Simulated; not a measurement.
Results of a calculation; reference values are marked as such.
The lawrencium ion Lr3+, 100 electrons, occupied as [Xe] 4f14 5d10 5f14 6s1.75 6p6 6f0.25 (fractional occupations, a model configuration). Level of theory: scalar-relativistic Kohn-Sham, SCAN, spin-unpolarised, spherical densities, finite nucleus; meta-GGA in the generalised Kohn-Sham scheme; Fermi nuclear charge, rms radius 5.95 fm (estimated from 0.836 A^(1/3) + 0.57 fm) (a radial shooting solver on a logarithmic mesh with Libxc functionals).

Radial electron density D(r) = 4 pi r^2 rho(r):

r (bohr)   D(r) (e/bohr)
0.0009461          38.58
0.00111            46.15
0.001313           55.30
0.001554           65.71
0.001823           76.74
0.002157           89.33
0.002551           102.6
0.002994           115.4
0.003542           128.4
0.004156           139.3
0.004916           148.4
0.005816           154.0
0.006825           155.4
0.008073           152.7
0.00955            146.6
0.01121            139.6
0.01326            134.3
0.01568            134.8
0.0184             143.4
0.02177            161.1
0.02575            183.6
0.03022            202.1
0.03575            209.9
0.04229            201.6
0.04963            183.5
0.05871            167.9
0.06945            169.3
0.0815             187.0
0.0964             205.0
0.1131             200.6
0.1338             171.0
0.1583             140.8
0.1858             136.1
0.2198             151.1
0.26               153.8
0.3051             127.0
0.3609             85.95
0.4269             61.08
0.501              57.05
0.5926             57.61
0.701              50.61
0.8227             38.97
0.9732             28.09
1.151              20.20
1.351              14.22
1.598              8.806
1.89               4.598
2.218              2.023
2.624             0.6763
3.08              0.2067
3.643            0.08093
4.309            0.06390
5.057            0.05892
5.982            0.04410
7.077            0.02414
8.304           0.009605
9.824           0.002393
11.62          0.0003633

D(r) has 5 maxima, at r = 0.00666, 0.0358, 0.102, 0.244, 0.565 bohr, and minima at 0.0142, 0.0631, 0.176, 0.485 bohr, inside which lie 1.80, 10.66, 30.24, 63.10 electrons.

Cost: the run behind this took 0.17 s of wall time on one thread (processor not recorded).
